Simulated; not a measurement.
Consider the ligand exchange at a B–C bond: `CNBC=S` + `OCF` → `CNBOCF` + `C=S`.

Gas-phase electronic energies from the program, PBE0-D4/def2-TZVP geometries. CCSD(T)/CBS adds triple-zeta CCSD(T) − MP2 to the extrapolated MP2 energy (def2 sets, frozen cores). This one scheme is used for every species. DFT in def2-TZVPP. Each species was taken in one conformer, which may not be the lowest.

`CNBC=S`:

```xyz
11

C    -0.016   -1.064   -1.056
N    -0.692    0.144   -0.639
B    -0.397    0.980    0.422
C     0.779    0.745    1.426
S     0.832   -0.489    2.471
H     0.838   -1.250   -0.408
H    -0.681   -1.929   -0.993
H     0.340   -0.978   -2.087
H    -1.485    0.382   -1.213
H    -1.083    1.952    0.585
H     1.565    1.505    1.491
```

`OCF`:

Cartesian coordinates in Å:
```
O -0.593 -0.040 0.904
C 0.192 -0.199 -0.207
F 1.222 0.721 -0.223
H -1.099 0.773 0.822
H -0.359 -0.060 -1.144
H 0.636 -1.195 -0.152
```

`CNBOCF`:

Cartesian coordinates in Å:
```
C -0.068 -1.756 -1.192
N 0.056 -0.514 -0.467
B -0.905 0.008 0.396
O -0.729 1.187 1.103
C 0.487 1.810 1.171
F 0.885 2.273 -0.072
H -0.072 -1.594 -2.275
H -1.007 -2.238 -0.920
H 0.747 -2.446 -0.955
H 0.875 0.026 -0.698
H -1.941 -0.563 0.569
H 1.275 1.128 1.514
H 0.398 2.679 1.825
```

`C=S`:

```xyz
4

C     0.043    0.099   -0.017
S    -0.592   -1.348    0.226
H     0.093    0.554   -1.007
H     0.456    0.696    0.797
```

```tsv
species	PBE0 energy (Eh)
`CNBC=S`	-557.35900
`OCF`	-214.84343
`CNBOCF`	-334.93701
`C=S`	-437.29811
```

Problem. Work out ΔE.

Solution. ΔE = (-334.93701) + (-437.29811) − (-557.35900) − (-214.84343) = -0.03269 Eh = -85.8 kJ/mol. CCSD(T)/CBS gives -90.4 kJ/mol.

Largest T1 diagnostic among the species: 0.016.

From PBE to PBE0 (25 % exact exchange), in def2-TZVPP and without D4, ΔE moves by −4.2 kJ/mol. In def2-TZVPP, CCSD(T) changes the Hartree–Fock value by +12.3 kJ/mol (the triples alone add +2.0 kJ/mol) and MP2 changes it by +14.7 kJ/mol.

Wall times of runs on species here (4 to 13 atoms): PBE0-D4/def2-TZVPP single point (4 runs), 0.6 to 2.7 s each on 2 to 4 threads; PBE0-D4/def2-TZVP relaxation (4 runs), 3.9 s to 2.7 min each on 2 to 4 threads; PBE0-D4/def2-TZVP vibrational analysis (2 runs), 12 to 24 s each on 2 threads; CCSD(T)/def2-TZVPP single point (4 runs), 1.8 s to 2.9 min each on 2 to 4 threads. They ran on Arm Neoverse V1 or Intel Xeon 6975P-C (where recorded). Some hosts were shared, so the times are rough. The program was a development build.
